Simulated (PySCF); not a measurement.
A side-by-side comparison of computed properties.

First species: C₆H₉NO.
SMILES: `C=CC(C=C)NC=O`

Second species: C₆H₉PS.
Atom-mapped SMILES: `[CH3:1][CH:2]([CH3:3])[c:4]1[p:5][cH:6][cH:7][s:8]1` (hydrogens: H9, H10, H11 on C1; H12 on C2; H13, H14, H15 on C3; H16 on C6; H17 on C7)

Levels: CAM-B3LYP/def2-SVPD for dipole moment, HOMO energy, LUMO energy, HOMO–LUMO gap, static isotropic polarisability and electronic spatial extent ⟨r²⟩ about the centre of nuclear charge; TDDFT CAM-B3LYP/def2-SVPD for lowest singlet excitation; TDA CAM-B3LYP/def2-SVPD for lowest triplet excitation (Tamm–Dancoff); GFN2-xTB for rotational constant A and rotational constant C. Geometries: GFN2-xTB. Each species is one conformer at its optimised geometry, gas phase, non-relativistic unless stated. Electronic properties by PySCF.

Dipoles, sizes and rotational constants follow the conformer. The torsions of the flexible species, by atom-mapped SMILES:
- `[CH2:1]=[CH:2][CH:3]([CH:4]=[CH2:5])[NH:6][CH:7]=[O:8]`: C1–C2–C3–C4 -114°, C2–C3–C4–C5 117°, C2–C3–N6–C7 -124°, C3–N6–C7–O8 0°
- `[CH3:1][CH:2]([CH3:3])[c:4]1[p:5][cH:6][cH:7][s:8]1`: C1–C2–C4–P5 -118°

```csv
property,column X,column Y
dipole moment,3.89 D,1.00 D
HOMO energy,-8.87 eV,-7.83 eV
LUMO energy,0.58 eV,-0.15 eV
HOMO–LUMO gap,9.45 eV,7.68 eV
lowest singlet excitation,5.81 eV,4.90 eV
lowest triplet excitation (Tamm–Dancoff),4.32 eV,3.01 eV
static isotropic polarisability,84.1 au,110.8 au
electronic spatial extent ⟨r²⟩ about the centre of nuclear charge,1104 bohr²,1332 bohr²
rotational constant A,2.300 GHz,2.410 GHz
rotational constant C,1.150 GHz,0.953 GHz
```

Which column belongs to which species?

Column X is the first species and column Y the second. The first has 17 atoms and 60 electrons, the second 17 and 76.

How does each property change from the first species to the second?

dipole moment -2.89 D; HOMO energy +1.04 eV; LUMO energy -0.73 eV; HOMO–LUMO gap -1.77 eV; lowest singlet excitation -0.91 eV; lowest triplet excitation (Tamm–Dancoff) -1.31 eV; static isotropic polarisability +26.7 au; electronic spatial extent ⟨r²⟩ about the centre of nuclear charge +228 bohr²; rotational constant A +0.110 GHz; rotational constant C -0.197 GHz.

On the first: In atomic units the dipole is 1.53 e·bohr (1 au = 2.5417 D). The polarisability is 12.47 Å³ as a volume (1 au = 0.148185 Å³), or 1.40 au for each of the 60 electrons.

On the second: The polarisability is 16.41 Å³ as a volume (1 au = 0.148185 Å³), or 1.46 au for each of the 76 electrons. In wavenumbers S1 is 39500 cm⁻¹ (1 eV = 8065.54 cm⁻¹).

Time and hardware: of two timed runs behind this (TDDFT CAM-B3LYP/def2-SVPD; inputs of 17 atoms), the shorter needed 57 s of wall time and the longer 1.7 min, on one thread of Arm Neoverse N1 or Intel Xeon 6975P-C. The hosts were shared with other jobs, which can slow a run.
